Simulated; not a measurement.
Total energies of SnHMe2(OSiMe3) (C5H16OSiSn) from the program at PBE0-D4/def2-TZVP, gas phase (1 Eh = 27.2114 eV = 2625.5 kJ/mol). The reference geometry is relaxed at PBE-D4/def2-SVP.

Cartesian coordinates in Å:
```
Sn 0.888 -0.718 -1.515
H -0.665 -0.967 -2.267
C 2.190 0.560 -2.676
H 1.667 1.507 -2.908
H 2.483 0.061 -3.620
H 3.096 0.782 -2.081
C 1.813 -2.569 -0.884
H 1.110 -3.133 -0.242
H 2.726 -2.335 -0.304
H 2.084 -3.188 -1.762
O 0.584 0.324 0.188
Si -0.831 0.621 1.043
C -1.962 1.772 0.053
C -0.335 1.441 2.667
C -1.747 -1.003 1.385
H -2.887 2.018 0.617
H -2.270 1.304 -0.906
H -1.445 2.725 -0.184
H 0.220 2.383 2.477
H -1.223 1.684 3.287
H 0.326 0.775 3.259
H -2.049 -1.502 0.440
H -1.106 -1.709 1.953
H -2.669 -0.832 1.979
```

```csv
state,geometry,energy (Eh)
charge 0 singlet,reference,-778.96622
charge 1 doublet,reference,-778.63715
charge 1 doublet,relaxed at PBE-D4/def2-SVP,-778.64677
free Sn atom (triplet),–,-214.25870
free H atom (doublet),–,-0.50104
free C atom (triplet),–,-37.80537
free O atom (triplet),–,-75.01860
free Si atom (triplet),–,-289.24943
```

In the def2 sets Sn takes a core potential; there is no spin–orbit coupling.

(1) Work out the vertical ionisation energy to the doublet.

(2) How much does the charge 1 doublet relax, and what is the adiabatic ionisation energy?

(3) What is the binding energy per atom against free atoms?

(1) E(charge 1 doublet) − E(charge 0 singlet) = -778.63715 − (-778.96622) = 0.32907 Eh = 8.95 eV. For comparison, −ε of the highest occupied level is 7.39 eV at this level, 1.56 eV less.

(2) Relaxation: -778.63715 − (-778.64677) = 0.00962 Eh = 0.26 eV. Adiabatic ionisation energy: 0.31945 Eh = 8.69 eV, without zero-point energy. 

(3) Atoms: 1 × (-214.25870) + 16 × (-0.50104) + 5 × (-37.80537) + 1 × (-75.01860) + 1 × (-289.24943) = -775.57022 Eh. Binding: -775.57022 − (-778.96622) = 3.39600 Eh = 92.41 eV, or 3.85 eV for each of 24 atoms (no zero-point energy, no counterpoise term).

Run times: 3 timed runs behind this (PBE0-D4/def2-TZVP single point; inputs of 24 atoms) needed 3.4 to 39 s of wall time each, on one NVIDIA H100 GPU, with 2 threads of AMD EPYC 7R13. Launch command: `dft run in.yaml --threads 2 --pin off --events-out ev --progress --plain --max-ram 32768MiB --backend cuda --devices 0, --max-vram 18GiB`. The hosts and some GPUs were shared, so the times are rough. The program was a development build.
